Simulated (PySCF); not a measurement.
CF₂, neutral, multiplicity 1. Atoms are numbered in the order given.

```xyz
3

F      0.0000    -1.0325     0.1990
C      0.0000     0.0000    -0.5969
F      0.0000     1.0325     0.1990
```
Charge 0, spin multiplicity 1.

Coordinates come from a B3LYP-D3(BJ)/def2-TZVP optimisation. The isomer is the one that the SMILES or the coordinates give; other isomers of the formula were not compared.

The numbers are results of CAM-B3LYP/def2-TZVPD (PySCF), not measurements.

Mulliken values depend strongly on the basis, most of all with diffuse functions as here. Atomic charges (e):

| atom | Mulliken | meta-Löwdin | IAO |
|---|---|---|---|
| F1 | -0.08 | -0.18 | -0.19 |
| C2 | 0.17 | 0.35 | 0.39 |
| F3 | -0.08 | -0.18 | -0.19 |
